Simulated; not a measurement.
A nudged elastic band was laid between two geometries of C3H7AlO (12 atoms, charge 0, multiplicity 1).

All numbers below come from RKS CAM-B3LYP-D4/6-31G.

| Quantity | Value |
| --- | --- |
| movable images | 5 |
| climbing image | yes |
| spring | 5.0 eV/Å² |
| optimiser | quadratic models (default) |
| start path | through a guess of the saddle point |
| force threshold | 0.05 eV/Å |
| iteration limit | 60 |
| end points | relaxed |

Initial state:

```xyz
12
Properties=species:S:1:pos:R:3
C -1.598 -1.158 0.300
O -0.621 -0.613 -0.599
C 0.573 -0.154 0.050
C 1.451 0.707 -0.904
Al 0.762 1.728 0.596
H -2.448 -1.465 -0.309
H -1.203 -2.030 0.839
H -1.916 -0.408 1.037
H 1.109 -0.971 0.542
H 2.478 0.367 -1.035
H 0.973 0.868 -1.872
H 0.518 3.074 1.389
```

Final state:

```xyz
12
Properties=species:S:1:pos:R:3
C -1.499 -0.949 0.073
O -0.150 -1.415 0.146
C 0.846 -0.406 0.277
C 1.074 0.642 -0.861
Al 0.787 1.469 0.882
H -2.142 -1.827 0.120
H -1.722 -0.287 0.928
H -1.705 -0.408 -0.859
H 1.772 -0.927 0.526
H 1.978 0.524 -1.457
H 0.209 0.767 -1.522
H 0.628 2.763 1.780
```

Q: Which bonds break or form, and what moves?

A: No bond is made or broken. The dihedral C1–O2–C3–Al5 goes from -93 to 20°.

Q: What energy profile does the band end with?

A: The forces met the threshold. The highest image is number 3 of 0 to 6, 2.6 kcal/mol above the first end and 0.9 kcal/mol above the last; the last end lies 1.7 kcal/mol above the first. A vibrational analysis at the climbing image gives one clearly imaginary mode, 97i cm⁻¹: a first-order saddle point. Limits of this set-up: no polarisation functions.

```tsv
image	path coordinate (Å)	energy (kcal/mol)	dihedral C1–O2–C3–Al5 (°)
0	0.00	0.0	-93
1	0.77	0.6	-75
2	1.54	1.8	-52
3	2.31	2.6	-23
4	2.81	2.4	-6
5	3.30	2.0	9
6	3.80	1.7	20
```

Q: What is the geometry of the highest image?

A: 
```xyz
12
Properties=species:S:1:pos:R:3
C -1.595 -0.944 0.167
O -0.295 -1.228 -0.368
C 0.776 -0.398 0.088
C 1.285 0.713 -0.890
Al 0.792 1.411 0.852
H -2.281 -1.668 -0.274
H -1.608 -1.043 1.259
H -1.934 0.069 -0.100
H 1.600 -1.045 0.405
H 2.267 0.557 -1.332
H 0.554 0.956 -1.669
H 0.516 2.566 1.896
```

The band took 8 iterations and of the order of 3 core-minutes.

Run time: 3.5 min on 1 thread of Arm Neoverse V1, with other jobs on the host, peak memory 0.17 GiB.
